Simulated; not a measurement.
Results of a calculation; reference values are marked as such.
All-electron atom: Se2+ in [Ar] 3d10 4s2 4p2. Level of theory: Dirac Kohn-Sham, PBEsol, spin-unpolarised, spherical densities, finite nucleus; open shells fill j = l - 1/2 first; Fermi nuclear charge, rms radius 4.14 fm (a radial shooting solver on a logarithmic mesh with Libxc functionals).

Spin-orbit splittings of the eigenvalues, e(l+1/2) - e(l-1/2), with zeta = 2 splitting/(2l+1) and mean radii in bohr:

shell  occ.  splitting (eV)  zeta (eV)  <r> j=l-1/2  <r> j=l+1/2
2p        6           41.71      27.81       0.1686       0.1724
3p        6           5.878      3.919       0.5825       0.5931
3d       10          0.8977     0.3591       0.6263       0.6306
4p        2          0.5179     0.3452        1.965        1.995
4d        0         0.03622    0.01449        3.134        3.145

The run behind this took 0.13 s of wall time on one thread (processor not recorded).
